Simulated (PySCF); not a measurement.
Molecule: `N#C[C@H]1CCN([SiH3])C1`, C5H10N2Si.

Cartesian coordinates in Å; atom numbers follow the order of the lines, from 1:
```xyz
18

N     3.593   -0.645   -0.646
C     2.658   -0.250   -0.121
C     1.463    0.247    0.511
C     0.828    1.386   -0.319
C    -0.423    0.733   -0.912
N    -0.832   -0.195    0.111
Si   -2.415   -0.817    0.323
C     0.367   -0.850    0.564
H     1.724    0.591    1.516
H     1.504    1.763   -1.085
H     0.546    2.209    0.336
H    -0.165    0.211   -1.846
H    -1.218    1.448   -1.121
H    -2.792   -1.897   -0.604
H    -2.430   -1.329    1.693
H    -3.295    0.332    0.117
H     0.225   -1.248    1.569
H     0.651   -1.683   -0.098
```

Frames of a GFN2-xTB Langevin trajectory at 300 K; GIAO PBE0/pcSseg-1 shieldings in PySCF 2.14, gas phase, non-relativistic; equivalent atoms averaged within each frame.

δ = σ(ref) − σ, references computed at the same level: ¹⁵N (σ = 267.73 ppm) against NH3; TMS for ¹³C (σ = 186.93 ppm), ²⁹Si (σ = 349.16 ppm), ¹H (σ = 31.72 ppm). The references are static minima.

**Question.** How do the shifts (ppm) fluctuate along the trajectory?

**Answer.** 
```
         time (fs)     N1    N6     C2    C8    C5    C4    C3    Si7  H14/H15/H16   H17
optimised geometry  298.2  41.1  127.7  58.4  52.8  37.7  26.8  -57.2         4.66  3.63
               250  291.3  27.7  123.0  56.7  55.1  40.5  31.1  -58.0         4.62  4.29
               425  300.6  45.7  129.1  60.3  57.0  41.7  27.5  -51.2         5.14  4.05
               625  297.9  28.5  128.2  65.7  57.4  34.4  40.0  -59.3         4.15  4.59
               800  310.0  23.5  129.3  60.8  54.7  34.4  36.2  -56.1         5.03  4.42
              1000  305.5  50.3  128.0  68.1  55.3  37.9  24.6  -45.4         4.26  3.65
    mean of frames  301.0  35.2  127.5  62.3  55.9  37.8  31.9  -54.0         4.64  4.20
standard deviation    7.1  12.0    2.6   4.5   1.2   3.4   6.3    5.7         0.44  0.36
```

5 frames give an uncertainty of the mean of about the standard deviation over 2.2 at best, since frames this close in time may not be independent; classical motion lacks zero-point vibration, and the reference would need the same averaging.

Time and hardware: 6 timed runs behind this (PBE0/pcSseg-1 NMR shielding; inputs of 18 atoms) took 27 to 36 s of wall time each (median 27 s), on one thread of Arm Neoverse V1 or Arm Neoverse V2. The hosts were shared, so the times are rough.
